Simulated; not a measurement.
Reaction (ligand exchange at the Si–Cl bond): `[OH][GeH2][CH2][SiH](O)Cl` + H–F → `[OH][GeH2][CH2][SiH](O)F` + HCl

Isolated molecules relaxed with PBE0-D4/def2-TZVP; ΔE leaves out vibrations. CBS: MP2 limit from def2 TZ/QZ plus the TZ coupled-cluster correction, frozen cores. This one scheme is used for every species. Functionals use def2-TZVPP. B3LYP here is the variant with VWN-RPA as its local correlation; programs differ in this. For Ge outer-core shells are correlated without core-valence functions, which leaves a few kJ/mol of doubt a bond. Scalar relativity is left out up to krypton. Each species was taken in one conformer, which may not be the lowest.

(1) Is it downhill or uphill in electronic energy at CCSD(T)/CBS, and by how much? (An estimate is asked.)

(2) What do these levels give: PBE0-D4, B3LYP-D4, ωB97M-V, B2PLYP, PBE0, B3LYP, HF/def2-TZVPP, MP2/def2-TZVPP, HF/def2-QZVPP, MP2/def2-QZVPP, SCS-MP2/def2-QZVPP, CCSD/CBS(def2)? (An estimate is asked.)

Largest T1 diagnostic among the species: 0.012.

Results:

(1) Computed: Downhill: ΔE = -0.52 eV.

(2) The calculation gave: PBE0-D4 -0.46, B3LYP-D4 -0.56, ωB97M-V -0.55, B2PLYP -0.59, PBE0 -0.49, B3LYP -0.63, HF/def2-TZVPP -0.69, MP2/def2-TZVPP -0.50, HF/def2-QZVPP -0.71, MP2/def2-QZVPP -0.48, SCS-MP2/def2-QZVPP -0.54, CCSD/CBS(def2) -0.55 eV.

In def2-TZVPP, CCSD(T) changes the Hartree–Fock value by +0.13 eV (the triples alone add +0.03 eV) and MP2 changes it by +0.19 eV. The D4 term adds +0.06 eV with B3LYP and +0.03 eV with PBE0; it sums over pairs of atoms, weighted by their polarisabilities, and B3LYP, whose exchange is more repulsive, gets the larger term.

Wall-clock times of runs on species here (2 to 13 atoms): B97M-V/def2-TZVPP single point (2 runs), 0.45 to 0.7 s each on 2 threads; PBE0-D4/def2-TZVP relaxation (4 runs), 0.65 to 74 s each on 2 threads, plus one NVIDIA H100 GPU for 2 of the runs. The processor was AMD EPYC 7R13 (where recorded). Some hosts and some GPUs were shared, so the times are rough. The program was a development build.
